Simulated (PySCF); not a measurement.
# `InChI=1S/C2H8O2SeSi/c1-5(3)2-4-6/h2H2,1,6H3/t5-/m1/s1`: shieldings with and without spin–orbit coupling

Molfile (atoms numbered from 1):
```
C2H8O2SeSi
     RDKit          3D

 14 13  0  0  0  0  0  0  0  0999 V2000
   -2.5220    0.1353    0.1279 C   0  0  0  0  0  0  0  0  0  0  0  0
   -0.6908    0.8108   -0.1024 Se  0  0  0  0  0  4  0  0  0  0  0  0
   -0.4833    1.7473    1.1802 O   0  0  0  0  0  0  0  0  0  0  0  0
    0.1540   -0.9215    0.4461 C   0  0  0  0  0  0  0  0  0  0  0  0
    1.4762   -0.9937    0.1346 O   0  0  0  0  0  0  0  0  0  0  0  0
    2.5403    0.2435    0.1903 Si  0  0  0  0  0  4  0  0  0  0  0  0
   -3.1845    0.9948    0.0457 H   0  0  0  0  0  0  0  0  0  0  0  0
   -2.7595   -0.5988   -0.6342 H   0  0  0  0  0  0  0  0  0  0  0  0
   -2.5974   -0.2869    1.1285 H   0  0  0  0  0  0  0  0  0  0  0  0
   -0.0134   -0.9485    1.5344 H   0  0  0  0  0  0  0  0  0  0  0  0
   -0.3852   -1.7392   -0.0424 H   0  0  0  0  0  0  0  0  0  0  0  0
    2.6770    0.7714    1.5459 H   0  0  0  0  0  0  0  0  0  0  0  0
    2.1036    1.3025   -0.7320 H   0  0  0  0  0  0  0  0  0  0  0  0
    3.6843   -0.5176   -0.2848 H   0  0  0  0  0  0  0  0  0  0  0  0
  2  1  1  1
  2  3  2  0
  2  4  1  0
  4  5  1  0
  5  6  1  0
  1  7  1  0
  1  8  1  0
  1  9  1  0
  4 10  1  0
  4 11  1  0
  6 12  1  0
  6 13  1  0
  6 14  1  0
M  END
```

Level of theory for the GIAO shieldings: PBE0/pcSseg-1 (x2c-TZVPall-2c with s functions decontracted on Se), no solvent, Gaussian nuclear model, GFN2-xTB geometry (PySCF 2.14.0). The geometry comes from tight binding; its bonds to heavy atoms can be off by up to a tenth of an ångström.

Equivalent atoms are averaged.

Isotropic shieldings, spin-free X2C:
```tsv
atoms	σ (ppm)
Se2	939
O3	232.2
O5	317.8
C1	151.3
C4	87.6
H7/H8/H9	29.74
H10	27.00
H11	26.44
H12/H13/H14	26.53
```

**Question.** Give the shieldings of the two-component calculation and the changes.

**Answer.** 
```tsv
atoms	place against the nearest atom past Zn	spin change	σ, full (ppm)
Se2	itself	+243	1182
O3	bonded	+7.9	240.1
O5	2 bonds away	+1.3	319.1
C1	bonded	+4.1	155.4
C4	bonded	+4.7	92.3
H7/H8/H9	2 bonds away	-0.12	29.62
H10	2 bonds away	-0.14	26.86
H11	2 bonds away	-0.17	26.26
H12/H13/H14	4 bonds away	-0.04	26.49
```

Spin change: spin–orbit X2C less spin-free X2C; at a heavy nucleus it also holds the spin-dependent field terms, which shield all compounds of the element alike (a few ppm at F already). Among H and C the largest spin change is at C4 (bonded): shielded by 4.7 ppm, so its chemical shift falls against a spin-free estimate.

**Question.** How much does spin–orbit coupling lower the total energy, and what happens to the HOMO–LUMO gap?

**Answer.** With screened-nuclear spin–orbit coupling the energy falls by 1.7 eV, nearly all of it in the cores of the heavy atoms; the gap goes from 6.30 to 6.29 eV.

Of two timed runs behind this (inputs of 14 atoms), the shorter took 94 s of wall time and the longer 4.6 min, on one thread of Arm Neoverse N1. The hosts were shared with other jobs, which can slow a run.
